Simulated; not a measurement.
All-electron atom: Ce IV in [Kr] 4d10 4f1 5s1.5 5p6 5d0.5 (fractional occupations, a model configuration).

Calculated with a radial shooting solver on a logarithmic mesh with Libxc functionals: scalar-relativistic Kohn-Sham, LDA (Slater exchange, VWN5 correlation), spin-unpolarised, spherical densities, point nucleus.

Energy parts (hartree):
part                       energy
total                  -8851.8110
kinetic                 9380.2421
electron-nucleus      -21397.3877
Hartree                 3367.2067
exchange-correlation    -201.8721

Orbitals (lengths in bohr, moments of r in powers of bohr; r(max) is where P^2 peaks):
orbital  occ.  eigenvalue (hartree)   r(max)      <r^4>      <r>
1s          2             -1479.377  0.01575  1.780e-06  0.02459
2s          2             -237.7082  0.08914  0.0002937   0.1053
2p          6             -213.0963  0.07169  0.0002148  0.09240
3s          2             -51.91153   0.2549    0.01197   0.2790
3p          6             -44.08341   0.2494    0.01249   0.2770
3d         10             -32.93472   0.2051    0.01036   0.2537
4s          2             -11.23964   0.5930     0.3061   0.6375
4p          6              -8.68139   0.6190     0.4014   0.6750
4d         10              -4.99772   0.6520     0.6688   0.7439
5s        1.5              -2.39700    1.360      9.029    1.492
5p          6              -1.73578    1.523      15.77    1.702
4f          1              -1.12798   0.7051      4.579    1.042
5d        0.5              -0.90341    1.985      56.80    2.303

The highest occupied level is 5d at -24.583 eV. Summed over all electrons, <r^2> = 39.72 bohr^2, which gives a Langevin (diamagnetic) susceptibility term of -31.5 x 10^-6 cm^3/mol. The density falls to 0.001 e/bohr^3 at r = 3.58 bohr.

Run time: the calculation behind this needed 0.13 s on one thread (processor not recorded).
